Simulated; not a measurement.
Cartesian coordinates (Å):
```xyz
50

Al     0.6441    -2.3556    -1.0054
P     -0.9177    -3.5429     0.4202
P     -0.6291    -0.6641    -2.1161
P      1.7339    -0.9310     0.8734
Al    -1.3544    -4.4484    -1.7783
Al    -1.5212    -1.6487    -4.1778
Al    -2.5592    -2.5468     1.7827
Al    -2.3934     0.5752    -1.0573
Al     0.6362     1.1601    -2.9207
Al     0.2928     0.4474     2.0744
Al     3.5706     0.2581    -0.0276
P     -2.9816    -3.1243    -2.8839
P     -3.5843    -0.9916     0.3499
P     -1.2511    -1.0145     3.1883
P     -0.8409     1.8071     0.5664
P      2.4427     1.7952    -1.4162
Al    -4.4045    -1.5176    -1.8656
Al     0.5993     3.1982    -0.7658
P      1.4478     1.6747     3.8141
P      4.4786     1.6869     1.7570
Al     3.1326     3.2331     3.0315
P      1.8636     4.2776     1.3063
H      2.1025    -2.8766    -1.4131
H     -0.2179    -4.5406     1.1714
H      2.3052    -1.8260     1.8388
H      0.0250    -3.6784    -2.3172
H     -1.4042    -6.0376    -1.9256
H     -0.3667    -2.4980    -4.9038
H     -2.3787    -0.5354    -4.9572
H     -3.4448    -3.4713     2.7365
H     -3.0355     1.9717    -1.5029
H      1.0044     1.3041    -4.4656
H     -0.2360     2.4786    -2.3081
H      4.8058    -0.5563    -0.6230
H     -3.7929    -4.0011    -3.6731
H     -4.6307    -0.3178     1.0573
H     -2.1088    -0.2248     4.0191
H     -0.5268    -1.6922     4.2217
H     -1.5859     2.7227     1.3832
H      3.3667     2.5851    -2.1709
H     -3.6794    -0.1335    -2.4265
H     -5.9847    -1.6703    -2.0434
H      0.3024     4.6772    -1.2916
H      0.5174     2.3880     4.6351
H      1.9800     0.7910     4.8060
H      5.2399     0.9125     2.6906
H      5.5582     2.4662     1.2292
H      3.8952     4.0228     4.1897
H      1.0480     5.1903     2.0584
H      2.7943     5.2643     0.8351
```
Charge 0, spin multiplicity 1.

Question: What LUMO, HOMO–LUMO gap and HOMO does PBE-D3(BJ)/def2-SVP give?

Answer: 
```json
{
 "LUMO": "-2.34 eV",
 "HOMO–LUMO gap": "3.31 eV",
 "HOMO": "-5.65 eV"
}
```
